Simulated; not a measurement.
The numbers below are computed, except where a source is named.
All-electron atom: Rf14+ in [Hg] 5f9 6p1 (not the ground configuration). Level of theory: scalar-relativistic Kohn-Sham, PBE, spin-polarised, spherical densities, finite nucleus; open shells are filled with parallel spins first (spin-orbit coupling, left out, can overturn this in heavy ions); Fermi nuclear charge, rms radius 5.95 fm (estimated from 0.836 A^(1/3) + 0.57 fm) (a radial shooting solver on a logarithmic mesh with Libxc functionals).

X-ray form factor f0, the Fourier transform of the density (f0(0) = 90):

| sin(theta)/lambda (1/angstrom) | f0 (electrons) |
|---|---|
| 0.05 | 89.599 |
| 0.1 | 88.421 |
| 0.15 | 86.535 |
| 0.2 | 84.046 |
| 0.25 | 81.085 |
| 0.3 | 77.793 |
| 0.4 | 70.755 |
| 0.5 | 63.842 |
| 0.6 | 57.602 |
| 0.8 | 47.755 |
| 1 | 40.825 |
| 1.25 | 34.545 |
| 1.5 | 29.570 |
| 2 | 21.741 |

The calculation behind this took 0.44 s of wall time on one thread (processor not recorded).
